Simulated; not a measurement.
Program: an electronic-structure code. Geometries: PBE0-D4/def2-TZVP. ΔE: electronic, gas phase. CCSD(T)/CBS adds triple-zeta CCSD(T) − MP2 to the extrapolated MP2 energy (def2 sets, frozen cores). This one scheme is used for every species. Functionals use def2-TZVPP. B3LYP here is the variant with VWN-RPA as its local correlation; programs differ in this. One conformer a species, not always the lowest. Close contacts that the SMILES don't draw, and that count in the energies: Cl···Al 2.60 Å in `O[B]([AlH2])CCl`.

Consider the cleavage of the Al–B bond: `O[B]([AlH2])CCl` + NH₃ → `[NH2][AlH2]` + `OBCCl`.

```json
{"level": "PBE-D4", "ΔE (kJ/mol)": "-115.4", "difference from CCSD(T)/CBS": "14.3"}
{"level": "r2SCAN-D4", "ΔE (kJ/mol)": "-129.4", "difference from CCSD(T)/CBS": "0.3"}
{"level": "PBE0-D4", "ΔE (kJ/mol)": "-118.3", "difference from CCSD(T)/CBS": "11.4"}
{"level": "B3LYP-D4", "ΔE (kJ/mol)": "-134.4", "difference from CCSD(T)/CBS": "-4.7"}
{"level": "ωB97X-V", "ΔE (kJ/mol)": "-128.1", "difference from CCSD(T)/CBS": "1.6"}
{"level": "ωB97M-V", "ΔE (kJ/mol)": "-130.3", "difference from CCSD(T)/CBS": "-0.6"}
{"level": "B2PLYP", "ΔE (kJ/mol)": "-140.0", "difference from CCSD(T)/CBS": "-10.3"}
{"level": "PBE", "ΔE (kJ/mol)": "-118.9", "difference from CCSD(T)/CBS": "10.8"}
{"level": "r2SCAN", "ΔE (kJ/mol)": "-130.4", "difference from CCSD(T)/CBS": "-0.7"}
{"level": "PBE0", "ΔE (kJ/mol)": "-121.6", "difference from CCSD(T)/CBS": "8.1"}
{"level": "B3LYP", "ΔE (kJ/mol)": "-140.1", "difference from CCSD(T)/CBS": "-10.4"}
{"level": "HF/def2-TZVPP", "ΔE (kJ/mol)": "-148.6", "difference from CCSD(T)/CBS": "-18.9"}
{"level": "MP2/def2-TZVPP", "ΔE (kJ/mol)": "-137.7", "difference from CCSD(T)/CBS": "-8.0"}
{"level": "SCS-MP2/def2-TZVPP", "ΔE (kJ/mol)": "-138.8", "difference from CCSD(T)/CBS": "-9.1"}
{"level": "CCSD/def2-TZVPP", "ΔE (kJ/mol)": "-132.7", "difference from CCSD(T)/CBS": "-3.0"}
{"level": "CCSD(T)/def2-TZVPP", "ΔE (kJ/mol)": "-129.4", "difference from CCSD(T)/CBS": "0.3"}
{"level": "HF/def2-QZVPP", "ΔE (kJ/mol)": "-149.8", "difference from CCSD(T)/CBS": "-20.1"}
{"level": "MP2/def2-QZVPP", "ΔE (kJ/mol)": "-138.3", "difference from CCSD(T)/CBS": "-8.6"}
{"level": "SCS-MP2/def2-QZVPP", "ΔE (kJ/mol)": "-139.5", "difference from CCSD(T)/CBS": "-9.8"}
{"level": "HF/CBS(def2)", "ΔE (kJ/mol)": "-150.0", "difference from CCSD(T)/CBS": "-20.3"}
{"level": "MP2/CBS(def2)", "ΔE (kJ/mol)": "-138.0", "difference from CCSD(T)/CBS": "-8.3"}
{"level": "CCSD/CBS(def2)", "ΔE (kJ/mol)": "-133.0", "difference from CCSD(T)/CBS": "-3.3"}
{"level": "CCSD(T)/CBS", "ΔE (kJ/mol)": "-129.7", "difference from CCSD(T)/CBS": "0"}
```

Largest T1 diagnostic among the species: 0.013.

The D4 term adds +5.7 kJ/mol with B3LYP and +3.3 kJ/mol with PBE0; it sums over pairs of atoms, weighted by their polarisabilities, and B3LYP, whose exchange is more repulsive, gets the larger term. In def2-TZVPP, CCSD(T) changes the Hartree–Fock value by +19.2 kJ/mol (the triples alone add +3.3 kJ/mol) and MP2 changes it by +10.9 kJ/mol.

CCSD(T)/CBS has its own doubt, a few kJ/mol and more with outer-core shells, so smaller differences from it don't rank the levels.

Wall times of runs on species here (4 to 10 atoms): PBE-D4/def2-TZVPP single point (4 runs), 1.1 to 2.4 s each on 2 to 4 threads; r2SCAN-D4/def2-TZVPP single point (4 runs), 1.4 to 5 s each on 2 to 4 threads; wB97X-V/def2-TZVPP single point (4 runs), 1.9 to 7 s each on 2 to 4 threads; MP2/def2-QZVPP single point (2 runs), 15 to 17 s each on 2 to 4 threads; CCSD(T)/def2-TZVPP single point (4 runs), 1.6 to 62 s each on 2 to 4 threads; PBE0-D4/def2-TZVP vibrational analysis (3 runs), 7.5 to 95 s each on 2 threads. They ran on various AMD EPYC, Arm Neoverse and Intel Xeon processors (where recorded). Some hosts were shared, so the times are rough. The program was a development build.
